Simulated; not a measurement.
Spin states of [BeH2]+, started from a rough parent molecule geometry. Each multiplicity (2, 4) was relaxed separately from this start (or a copy with other small noise):

```xyz
3

Be    -0.0167     0.0152    -0.0236
H      0.5080    -0.7250     0.9058
H     -0.4913     0.7098    -0.8822
```

Charge 1. Energies are electronic, without zero-point terms. Only these multiplicities were tried. The multiplicity alone is fixed; the spatial state is the one that the search reached.

Results with r2SCAN/def2-TZVP (unrestricted):

| state | ΔE (kcal/mol) | <S²> | point group | bonding | Hessian |
|---|---|---|---|---|---|
| doublet | 0.0 | 0.76 | C2v | same bonds, bent, 84° | minimum |
| quartet | 87.5 | 3.75 | C2v | complex of Be + H + H (closest contact Be···H 2.4 Å, total charge +1) | minimum |

- doublet: distances Be1–H2 1.414 Å, Be1–H3 1.414 Å; angles at Be1 84°.
- quartet: Shortest distance (Å): Be1···H3 2.42.

quartet: Which piece holds the charge and spin is not read from the run.
